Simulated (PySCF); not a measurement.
Isomers of C3H8GeSi side by side.

PySCF, wB97X-D/def2-SVPD, density fitting, gas phase; each molecule at its own PBE0-D3(BJ)/def2-SVP geometry, one conformer. Singlet excitations by full TDDFT with frozen cores, triplets by Tamm–Dancoff TDDFT and ionisation energies by ΔSCF, from the lowest of the holes tried. 

Torsions of the conformers computed, which needn't be the lowest (atom-mapped SMILES):
- `[CH:1]#[C:2][GeH2:3][CH2:4][SiH3:5]`: C2–Ge3–C4–Si5 60°

Reference: `C#[C][Ge@H]([CH3])[SiH3]`, with HOMO energy -9.40 eV, LUMO energy 1.56 eV, lowest singlet excitation 6.09 eV, lowest triplet excitation 5.07 eV, mean polarisability 96.7 au, dipole moment 0.68 D and vertical ionisation energy 9.56 eV.

Changes against it:

```csv
molecule,Δ electronic energy (kcal/mol),Δ HOMO energy (eV),Δ LUMO energy (eV),Δ lowest singlet excitation (eV),Δ lowest triplet excitation (eV),Δ mean polarisability (au),Δ dipole moment (D),Δ vertical ionisation energy (eV)
[CH3][GeH2][C]#C[SiH3],-4.7,-0.37,-0.30,-0.46,-0.37,-0.2,+0.45,+0.37
CC#[C][GeH2][SiH3],-1.4,+0.26,+0.15,-0.09,-0.03,+3.2,+0.43,-0.26
C#C[C@@H]([SiH3])[GeH3],+11.8,+0.25,+0.11,+0.10,+0.22,-2.3,-0.09,-0.24
```

Rows whose labels were lost:

```csv
row,Δ electronic energy (kcal/mol),Δ HOMO energy (eV),Δ LUMO energy (eV),Δ lowest singlet excitation (eV),Δ lowest triplet excitation (eV),Δ mean polarisability (au),Δ dipole moment (D),Δ vertical ionisation energy (eV)
P,-6.1,+0.22,-0.10,-0.28,-0.18,+4.3,+1.02,-0.23
Q,+4.4,-0.50,+0.01,+0.07,+0.03,-5.0,+0.03,+0.59
```

Problem. Which row belongs to which of `C#[C][GeH2][CH2][SiH3]` and `CC#C[SiH2][GeH3]`?

Solution. P = `CC#C[SiH2][GeH3]` and Q = `C#[C][GeH2][CH2][SiH3]`. P and Q are told apart most clearly by the electronic energy (-6.1 against +4.4 kcal/mol).

Problem. Which row has the smallest HOMO–LUMO gap and which the largest, and does the HOMO or the LUMO shift more there?

Solution. Smallest, counted from the reference: P, -0.32 eV (HOMO +0.22, LUMO -0.10), the larger shift being that of the HOMO. Largest: Q, +0.51 eV (HOMO -0.50, LUMO +0.01), the larger shift being that of the HOMO.

wB97X-D is run here without its empirical dispersion term; that term would change no orbital, density or response property at a fixed geometry.

Time and hardware: 6 timed runs behind this (TDDFT wB97X-D/def2-SVPD; inputs of 13 atoms) needed 64 s to 2.1 min of wall time each (median 89 s), on one thread of Arm Neoverse V1 or Arm Neoverse V2 (where recorded). Some hosts were shared with other jobs, which can slow a run.
